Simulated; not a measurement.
Computed with an electronic-structure code on PBE0-D4/def2-TZVP structures; ΔE is electronic, products minus reactants. CCSD(T)/CBS is the MP2 limit (def2-TZVPP, def2-QZVPP) plus CCSD(T) − MP2 in def2-TZVPP, frozen cores. This one scheme is used for every species. DFT in def2-TZVPP. B3LYP here is the variant with VWN-RPA as its local correlation; programs differ in this. For Ga outer-core shells are correlated without core-valence functions, which leaves a few kJ/mol of doubt a bond. Scalar relativity is left out up to krypton. One conformer a species, not always the lowest.

Consider the formal exchange of groups at a C–Ga bond: `F[CH]([SiH3])[GaH2]` + `F[SiH3]` → `F[SiH2]C(F)[SiH3]` + `[GaH3]`.

Task: Is it downhill or uphill in electronic energy at CCSD(T)/CBS, and by how much? (An estimate is asked.)

Result: Computed: Nearly level: ΔE = +1.3 kJ/mol.

Task: What do these levels give: ωB97M-V, r2SCAN, B3LYP, HF/def2-TZVPP, SCS-MP2/def2-TZVPP, HF/CBS(def2)? (An estimate is asked.)

Result: the program gave: ωB97M-V -7.9, r2SCAN -4.7, B3LYP -2.8, HF/def2-TZVPP -8.5, SCS-MP2/def2-TZVPP -0.3, HF/CBS(def2) -8.9 kJ/mol.

Largest T1 diagnostic among the species: 0.013.

In def2-TZVPP, CCSD(T) changes the Hartree–Fock value by +7.0 kJ/mol (the triples alone add +0.9 kJ/mol) and MP2 changes it by +9.3 kJ/mol.

Wall times of runs on species here (4 to 11 atoms): PBE0-D4/def2-TZVPP single point (4 runs), 0.55 to 6.5 s each; CCSD(T)/def2-TZVPP single point (4 runs), 1.4 s to 9.5 min each. They ran on 2 to 4 threads of Arm Neoverse V1 (where recorded). Some hosts were shared, and the program was a development build.
